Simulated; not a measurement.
The numbers below are computed, except where a source is named.
Correlation energies from several functionals, in hartree. Species: Mc [Rn] 5f14 6d10 7s2 7p3; Ca+ [Ar] 4s1; Tb4+ [Xe] 4f7; Mo [Kr] 4d5 5s1. Code: a radial shooting solver on a logarithmic mesh with Libxc functionals. Model: non-relativistic Kohn-Sham, r2SCAN, spin-polarised, spherical densities, point nucleus; meta-GGA in the generalised Kohn-Sham scheme. Every spin shell is full or empty, so the densities are truly spherical. Functionals are evaluated on that one density, not self-consistently.

functional	Mc	Ca+	Tb4+	Mo
PW92	-12.517	-1.5359	-6.2280	-3.8160
VWN5	-12.565	-1.5431	-6.2546	-3.8336
Wigner	-6.1781	-0.95779	-3.2324	-2.0735
Chachiyo	-12.395	-1.5096	-6.1461	-3.7600
PBE	-7.6202	-0.75014	-3.5473	-2.0834
PBEsol	-8.4614	-0.87133	-3.9925	-2.3706
LYP	-6.3898	-0.80358	-3.2430	-1.9999
P86	-8.5179	-0.85672	-4.0045	-2.3643
AM05	-11.885	-1.3978	-5.8397	-3.5438
OP (B88)	-6.3050	-0.77442	-3.1732	-1.9306
TPSS	-7.6123	-0.75281	-3.5485	-2.0800
revTPSS	-7.6651	-0.76954	-3.5814	-2.1075
SCAN	-7.6641	-0.74182	-3.5663	-2.0859
r2SCAN	-7.6660	-0.74900	-3.5833	-2.1029
B95	-9.5387	-0.88759	-4.4076	-2.5049

Run times: 4 timed runs behind this took 0.22 to 0.51 s of wall time each, on one thread (processor not recorded).
